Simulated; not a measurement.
Values are calculated unless marked as measured or tabulated.
Species: Ir3+. Configuration: [Kr] 4d10 4f14 5s2 5p4 5d8 (not the ground configuration). Level of theory: scalar-relativistic Kohn-Sham, PBEsol, spin-polarised, spherical densities, point nucleus; open shells are filled with parallel spins first (spin-orbit coupling, left out, can overturn this in heavy ions) (a radial shooting solver on a logarithmic mesh with Libxc functionals).

Unscreened Slater integrals over Kohn-Sham orbitals (eV). They are taken over the spin-up orbitals.

F0(5d,5d): 16.518
F2(5d,5d): 8.6861
F4(5d,5d): 5.7929
F0(5d,5p): 18.620
F2(5d,5p): 9.3346
G1(5d,5p): 11.250
G3(5d,5p): 6.9934
F0(5d,4f): 21.187
F2(5d,4f): 5.1341
F4(5d,4f): 2.4286
G1(5d,4f): 1.7589
G3(5d,4f): 1.6405
G5(5d,4f): 1.3083
F0(5p,5p): 22.008
F2(5p,5p): 11.900
F0(5p,4f): 26.998
F2(5p,4f): 8.5362
G2(5p,4f): 3.4003
G4(5p,4f): 2.8436
F0(4f,4f): 46.714
F2(4f,4f): 23.001
F4(4f,4f): 14.602
F6(4f,4f): 10.555

Derived for the open shells (J is the average intra-shell exchange parameter used in DFT+U). 5p: J = F2/5 = 2.380 eV. 5d: Racah B = F2/49 - 5 F4/441 = 0.1116 eV, C = 35 F4/441 = 0.4598 eV, C/B = 4.12, F4/F2 = 0.667, J = (F2 + F4)/14 = 1.034 eV.

Time and hardware: the run behind this took 0.29 s of wall time on one thread of Arm Neoverse V2. The host was shared with other jobs.
